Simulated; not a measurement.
Results of a calculation; reference values are marked as such.
H, configuration 2p1 (not the ground configuration). Code: a radial shooting solver on a logarithmic mesh with Libxc functionals. Model: scalar-relativistic Kohn-Sham, r2SCAN, spin-unpolarised, spherical densities, finite nucleus; meta-GGA in the generalised Kohn-Sham scheme; Gaussian nuclear charge, rms radius 0.8783 fm; without spin polarisation the odd electron is poorly described.

Unscreened Slater integrals over Kohn-Sham orbitals (eV). Empty in this configuration: 1s.

integral    value
F0(2p,2p)  4.4586
F2(2p,2p)  2.1520
F0(2p,1s)  6.0013
G1(2p,1s)  1.1134
F0(1s,1s)  16.706

Derived for the open shells (J is the average intra-shell exchange parameter used in DFT+U). 2p: J = F2/5 = 0.4304 eV.

Time and hardware: the calculation behind this took 0.04 s of wall time on one thread (processor not recorded).
